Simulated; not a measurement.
The gallium ion Ga3+, 28 electrons, occupied as [Ar] 3d10.

Calculated with a radial shooting solver on a logarithmic mesh with Libxc functionals: scalar-relativistic Kohn-Sham, SCAN, spin-polarised, spherical densities, finite nucleus; meta-GGA in the generalised Kohn-Sham scheme; Fermi nuclear charge, rms radius 3.9973 fm.

Energy parts (hartree):
part                       energy
total                 -1942.29857
kinetic                1975.42803
electron-nucleus      -4646.33125
Hartree                 803.83547
exchange-correlation    -75.23082

Orbitals (lengths in bohr, moments of r in powers of bohr; r(max) is where P^2 peaks):
| orbital | occ. | eigenvalue (hartree) | r(max) | <r^2> |
|---|---|---|---|---|
| 1s | 2 | -378.2959 | 0.03179 | 0.003180 |
| 2s | 2 | -48.06609 | 0.1822 | 0.05583 |
| 2p | 6 | -41.92278 | 0.1465 | 0.04457 |
| 3s | 2 | -6.85825 | 0.5648 | 0.4889 |
| 3p | 6 | -4.97904 | 0.5679 | 0.5412 |
| 3d | 10 | -1.94240 | 0.5358 | 0.7848 |

The highest occupied level is 3d at -52.855 eV. The electron density at the nucleus is 2.851e+04 e/bohr^3 (large components only).

The calculation behind this took 0.13 s (wall time) on one thread (processor not recorded).
